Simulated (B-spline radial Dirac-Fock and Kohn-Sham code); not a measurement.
**Ionisation of each subshell: Am⁵⁸⁺**

System: americium as Am⁵⁸⁺ in the configuration 1s2 2s2 2p6 3s2 3p6 3d10 4s2 4p6 4d1; nuclear rms radius 5.9048 fm (A = 243).

These are calculated numbers from an atomic code on a B-spline grid; the model is relaxed Dirac-Fock hole states (ΔSCF) with Breit and QED corrections and a finite nucleus. No correlation. Energies are counted from the vacuum level.

All terms are in eV, carry their sign (relaxation lowers the binding energy) and add up to the binding energy; ⟨r⟩ is the mean radius of the orbital in the initial state.

```csv
subshell,−ε (Koopmans),relaxation,Breit,self-energy,vacuum polarisation,binding energy,⟨r⟩ (bohr)
K,129235.8,-67.76,-540.78,-389.43,101.90,128339.7,0.013
L1,27311.5,-26.56,-69.77,-65.24,16.54,27166.4,0.054
L2,26461.2,-32.13,-113.43,-6.79,2.18,26311.0,0.043
L3,21954.4,-25.99,-59.66,-6.08,-0.48,21862.2,0.054
M1,9386.7,-6.29,-15.44,-15.80,4.01,9353.1,0.138
M2,9009.9,-7.32,-24.86,-2.09,0.59,8976.2,0.129
M3,7916.6,-5.66,-12.69,-1.74,-0.15,7896.4,0.147
M4,7340.9,-7.69,-11.21,0.93,-0.17,7322.8,0.127
M5,7122.9,-7.02,-7.69,0.39,-0.16,7108.4,0.132
N1,4430.1,-0.86,-5.11,-5.20,1.32,4420.3,0.278
N2,4249.5,-1.01,-7.99,-0.68,0.20,4240.0,0.273
N3,3885.5,-0.78,-4.05,-0.58,-0.05,3880.0,0.299
"N4,5",3601.5,-0.86,-2.64,0.18,-0.06,3598.2,0.292
```

For the deepest level, K (1s), the Breit terms make up -0.421 % of the binding energy, QED -0.224 % and orbital relaxation -0.053 %.

Going to the tabulated ground configuration of the next ion removes an electron from N4,5 (4d), computed at 3598.2 eV. NIST lists 3641 ± 6 eV as the ionisation energy of this species (theoretical), +42.84 eV from the computed value. Where a p, d or f shell is open in either ion the computed value averages over both j values and all terms, while the table refers to the lowest levels; that difference holds spin-orbit splitting (largest in heavy or highly charged ions), term energies where several electrons share open shells, and correlation, and it can reach 10 % or more.
